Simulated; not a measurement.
Values are calculated unless marked as measured or tabulated.
Question: The table gives one normalised radial function P(r) = r R(r) (large component) of Am14+ in [Hg] 6p1 (r in bohr). Level of theory: Dirac Kohn-Sham, relativistic LDA (MacDonald-Vosko exchange, VWN5 correlation), spin-unpolarised, spherical densities, finite nucleus; open shells fill j = l - 1/2 first; Fermi nuclear charge, rms radius 5.9048 fm (a radial shooting solver on a logarithmic mesh with Libxc functionals).

r,P
0.00165,0.0003
0.0022,0.0005
0.002935,0.0010
0.003883,0.0019
0.005179,0.0036
0.006908,0.0071
0.00914,0.0137
0.01219,0.0266
0.01613,0.0500
0.02151,0.0928
0.02869,0.1645
0.03796,0.2687
0.05063,0.4034
0.06753,0.5218
0.08936,0.5303
0.1192,0.3149
0.1577,-0.1350
0.2103,-0.6319
0.2805,-0.7366
0.3712,-0.2048
0.495,0.7109
0.655,1.3006
0.8736,1.1952
1.165,0.6524
1.542,0.2129
2.056,0.0342
2.743,0.0022
3.629,0.0001

Which n and l does it have? It may be an empty orbital.

Answer: n = 5, l = 2: the number of nodes gives n - l - 1 = 2, the rise at small r points to l (for j = l - 1/2 the large component starts outside the nucleus as r^gamma with gamma = sqrt(l^2 - (Z/c)^2) = 1.88 and the r^(l+1) term takes over further out; the orbital of l - 1 with the same j starts with the same power, but with a larger coefficient, and does not steepen), and the extent must fit the shell. The curve is that of 5d3/2; the two j differ most near the nucleus, where j = l - 1/2 has the larger amplitude, and in heavy atoms j = l - 1/2 is also the more compact. 5d3/2: eigenvalue -356.37 eV, 2 radial nodes at r = 0.146, 0.397 bohr, <r> = 0.773 bohr, 90 % of the charge inside 1.11 bohr.

The run behind this took 0.19 s on one thread (processor not recorded).
